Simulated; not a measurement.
Results at the PBE0-D4/def2-TZVP geometry: HOMO–LUMO gap (PBE/def2-TZVPP) 4.78 eV; LUMO energy (ωB97M-V/def2-TZVPP) 1.17 eV; HOMO energy (ωB97M-V/def2-TZVPP) -9.37 eV.

Each molecule was computed in one conformer, which needn't be the lowest.

Task: Which molecule gave them?
A. `FCOB[SiH3]`
B. `[SiH3][As]1C[SiH2]1`
C. `[NH2][Zn][O][SiH3]`
D. `O[SiH2][NH][ZnH]`

Result: D. The others give `FCOB[SiH3]`: 4.29, 0.54, -10.15; `[NH2][Zn][O][SiH3]`: 4.20, 0.60, -9.73; `[SiH3][As]1C[SiH2]1`: 4.77, 1.27, -8.95.

Wall-clock times of runs on species here: PBE0-D4/def2-TZVP vibrational analysis (3 runs), 1.9 to 2.7 min each. They ran on 4 threads of various AMD EPYC and Arm Neoverse processors. Shared hosts; development build.
